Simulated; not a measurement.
The numbers below are computed, except where a source is named.
Ra47+, 41 electrons, occupied as [Kr] 4d5. Level of theory: non-relativistic Kohn-Sham, LB94 model potential, spin-polarised, spherical densities, point nucleus; open shells are filled with parallel spins first (spin-orbit coupling, left out, can overturn this in heavy ions); relativity is left out, which matters for an element this heavy (a radial shooting solver on a logarithmic mesh with Libxc functionals).

Unscreened Slater integrals over Kohn-Sham orbitals (hartree). They are taken over the spin-up orbitals.

| integral | value |
|---|---|
| F0(4d,4d) | 2.6819 |
| F2(4d,4d) | 1.3695 |
| F4(4d,4d) | 0.93447 |
| F0(4d,4p) | 2.6231 |
| F2(4d,4p) | 1.3420 |
| G1(4d,4p) | 1.6202 |
| G3(4d,4p) | 1.0514 |
| F0(4d,4s) | 2.6036 |
| G2(4d,4s) | 1.2318 |
| F0(4d,3d) | 3.4258 |
| F2(4d,3d) | 1.0284 |
| F4(4d,3d) | 0.51886 |
| G0(4d,3d) | 0.31772 |
| G2(4d,3d) | 0.41133 |
| G4(4d,3d) | 0.32691 |
| F0(4p,4p) | 2.5779 |
| F2(4p,4p) | 1.3476 |
| F0(4p,4s) | 2.5599 |
| G1(4p,4s) | 1.7219 |
| F0(4p,3d) | 3.2795 |
| F2(4p,3d) | 0.92351 |
| G1(4p,3d) | 0.29540 |
| G3(4p,3d) | 0.29825 |
| F0(4s,4s) | 2.5443 |
| F0(4s,3d) | 3.2261 |
| G2(4s,3d) | 0.27829 |
| F0(3d,3d) | 6.1968 |
| F2(3d,3d) | 3.1953 |
| F4(3d,3d) | 2.0648 |

Derived for the open shells (J is the average intra-shell exchange parameter used in DFT+U). 4d: Racah B = F2/49 - 5 F4/441 = 0.01735 hartree, C = 35 F4/441 = 0.07416 hartree, C/B = 4.27, F4/F2 = 0.682, J = (F2 + F4)/14 = 0.1646 hartree.

Cost: the calculation behind this took 0.24 s of wall time on one thread (processor not recorded).
